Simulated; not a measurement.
Coupled-cluster diagnostics for (LiMe)3 ring (C3H9Li3).

Geometry of the singlet (PBE-D4/def2-SVP):

```xyz
15

Li   -0.3420   -0.2539   -1.4677
C     1.6849   -0.6222   -1.5215
Li    1.4271   -0.1605    0.4796
C     0.5302    0.3545    2.2564
Li   -1.0936    0.4062    0.9697
C    -2.2158    0.2619   -0.7375
H     1.5753   -0.1648   -2.5396
H     2.7261   -0.3048   -1.2539
H     1.7912   -1.7169   -1.7262
H     1.2060   -0.4335    2.6806
H    -0.3192    0.3312    2.9870
H     1.0458    1.3178    2.4977
H    -2.9383   -0.4845   -0.3192
H    -2.6551    1.2575   -0.4683
H    -2.4227    0.2120   -1.8370
```

Correlated methods freeze 3 core orbitals; core or outer-core shells of Li are correlated, in sets that lack core-valence functions.

(1) Estimate the CCSD(T) correlation energy, the shares of MP2 and (T), T1 and the reference's ⟨S²⟩ for: charge 0, singlet, own geometry in def2-TZVP; and the rough time on 4 threads of Arm Neoverse V1 on a shared host.

## Answers

(1) 
| state | basis | correlation (eV) | MP2 share (%) | (T) share (%) | T1 | ⟨S²⟩ (pure) | wall time |
| --- | --- | --- | --- | --- | --- | --- | --- |
| charge 0, singlet, own geometry | def2-TZVP | -21.216 | 88.4 | 2.9 | 0.008 | 0.00 (0.00) | 55 s |
Customary marks for T1 are 0.02 (closed shells), 0.045 (open shells) and about 0.05 (3d metals). T1 stays under 0.02 throughout.
